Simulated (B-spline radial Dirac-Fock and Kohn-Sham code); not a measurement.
**Scattering functions of Th³⁵⁺**

System: thorium as Th³⁵⁺ in the configuration [Kr] 4d10 4f9.

Calculated with a radial B-spline solver, using Dirac-Fock densities. f₀ is the Fourier transform of the spherical electron density, S the Waller-Hartree incoherent function, and s = sin θ/λ.

| s (Å⁻¹) | f₀ | S |
| --- | --- | --- |
| 0 | 55.000 | 0.000 |
| 0.05 | 54.925 | 0.054 |
| 0.1 | 54.702 | 0.216 |
| 0.15 | 54.332 | 0.482 |
| 0.2 | 53.820 | 0.848 |
| 0.25 | 53.173 | 1.309 |
| 0.3 | 52.398 | 1.857 |
| 0.35 | 51.504 | 2.483 |
| 0.4 | 50.501 | 3.178 |
| 0.45 | 49.400 | 3.934 |
| 0.5 | 48.213 | 4.739 |
| 0.6 | 45.629 | 6.461 |
| 0.7 | 42.852 | 8.271 |
| 0.8 | 39.979 | 10.108 |
| 0.9 | 37.102 | 11.925 |
| 1 | 34.300 | 13.688 |
| 1.1 | 31.638 | 15.380 |
| 1.2 | 29.161 | 16.992 |
| 1.4 | 24.875 | 19.982 |
| 1.6 | 21.520 | 22.698 |
| 1.8 | 19.004 | 25.190 |
| 2 | 17.149 | 27.487 |
| 2.5 | 14.174 | 32.420 |
| 3 | 12.042 | 36.229 |
| 3.5 | 10.093 | 39.115 |
| 4 | 8.385 | 41.355 |
| 5 | 6.093 | 44.662 |
| 6 | 4.980 | 47.004 |

f₀ starts at the number of electrons, 55, and has fallen to half at s ≈ 1.28 Å⁻¹. The sum of ⟨r²⟩ over the electrons is 4.066 bohr².
